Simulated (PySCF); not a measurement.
**A survey of 19F NMR shifts**

PySCF 2.14 calculation with PBE0/pcSseg-1 with gauge-including orbitals and structure optimised with GFN2-xTB; in vacuum, single conformer, non-relativistic, averaged over atoms made equivalent by symmetry, fast rotation or ring inversion.

Shieldings were converted by a linear fit to measured shifts: 19F (scatter 6.0 ppm rms, 7.0 ppm with the 5 outliers that the fit left out vs CFCl3, solution or neat liquid, with a term for F on sp3 carbon). Occasional misses reach two or three times the rms, and more in compound classes unlike the fitted ones.

**Question.** Give the 19F shifts of `NCc1cccc(F)c1`, `Cc1pccc(F)p1`, `C[C@@H]1OC[C@H](F)[C@@H]1F`, `Cc1cc(F)ccc1N`, `Cc1cpc(F)cp1`, `CC[C@@](C)(F)C(=O)F`.

**Answer.** 
```tsv
compound	environment	δ (ppm)
NCc1cccc(F)c1	aryl fluorine	-111.1
Cc1pccc(F)p1	aryl fluorine	-73.8
[CH3:1][C@@H:2]1[O:3][CH2:4][C@H:5]([F:6])[C@@H:7]1[F:8]	F6: fluorine on an sp3 carbon	-187.9
[CH3:1][C@@H:2]1[O:3][CH2:4][C@H:5]([F:6])[C@@H:7]1[F:8]	F8: fluorine on an sp3 carbon	-219.2
Cc1cc(F)ccc1N	aryl fluorine	-129.5
Cc1cpc(F)cp1	aryl fluorine	-65.5
[CH3:1][CH2:2][C@@:3]([CH3:4])([F:5])[C:6](=[O:7])[F:8]	F8: fluorine bonded to C	41.0
[CH3:1][CH2:2][C@@:3]([CH3:4])([F:5])[C:6](=[O:7])[F:8]	F5: fluorine on an sp3 carbon	-171.8
```

**Question.** Order these by 19F shift, lowest first.
A. CC(C)=COC(F)F
B. C=CC/C(Cl)=C/CC(F)(F)F
C. Cc1ccc(F)cc1C(=O)Cl
D. C=CCC[SiH2][SiH2]C(F)(F)F
E. Cc1cc(F)ccc1N

**Answer.** E (-129.5 ppm, aryl fluorine), C (-114.6 ppm, aryl fluorine), A (-78.3 ppm, fluorine of a CF2 group), B (-67.5 ppm, fluorine of a CF3 group), D (-51.3 ppm, fluorine of a CF3 group).

Time and hardware: 11 timed runs behind this (PBE0/pcSseg-1 NMR shielding; inputs of 13 to 21 atoms) took 20 s to 2 min of wall time each (median 28 s), on one thread of various Arm Neoverse processors (where recorded). Some hosts were shared with other jobs.
